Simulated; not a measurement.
`O[SiH2][SnH2][SiH3]` + `BOC[SiH3]` → `O[SiH2]OC[SiH3]` + `[BH2][SnH2][SiH3]`  (redistribution)

Program: an electronic-structure code. Geometries: PBE0-D4/def2-TZVP. ΔE: electronic, gas phase. CCSD(T)/CBS is the MP2 limit (def2-TZVPP, def2-QZVPP) plus CCSD(T) − MP2 in def2-TZVPP, frozen cores. Functionals use def2-TZVPP. Elements past krypton have def2 core potentials. For Sn outer-core shells are correlated without core-valence functions, which leaves a few kJ/mol of doubt a bond. Each species was taken in one conformer, which may not be the lowest.

CCSD(T)/CBS gives +71.4 kJ/mol.

**Question.** Another level gave +69.5 kJ/mol. Which?
A. PBE/def2-TZVPP
B. PBE0-D4/def2-TZVPP
C. r2SCAN/def2-TZVPP
D. MP2/def2-TZVPP

**Answer.** D. MP2/def2-TZVPP 69.5, r2SCAN 78.0, PBE0-D4 82.7, PBE 90.1 kJ/mol.

Largest T1 diagnostic among the species: 0.014.

From PBE to PBE0 (25 % exact exchange), in def2-TZVPP and without D4, ΔE moves by −7.2 kJ/mol. In def2-TZVPP, CCSD(T) changes the Hartree–Fock value by +11.2 kJ/mol (the triples alone add +3.0 kJ/mol) and MP2 changes it by +10.9 kJ/mol.

CCSD(T)/CBS has its own doubt, a few kJ/mol and more with outer-core shells, so smaller differences from it don't rank the levels.

Wall times of runs on species here (10 to 13 atoms): PBE0-D4/def2-TZVPP single point (4 runs), 3.6 to 4.2 s each; CCSD(T)/def2-TZVPP single point (4 runs), 2 to 7.7 min each. They ran on 2 to 4 threads of various Arm Neoverse and Intel Xeon processors. The hosts were shared, so the times are rough. The program was a development build.
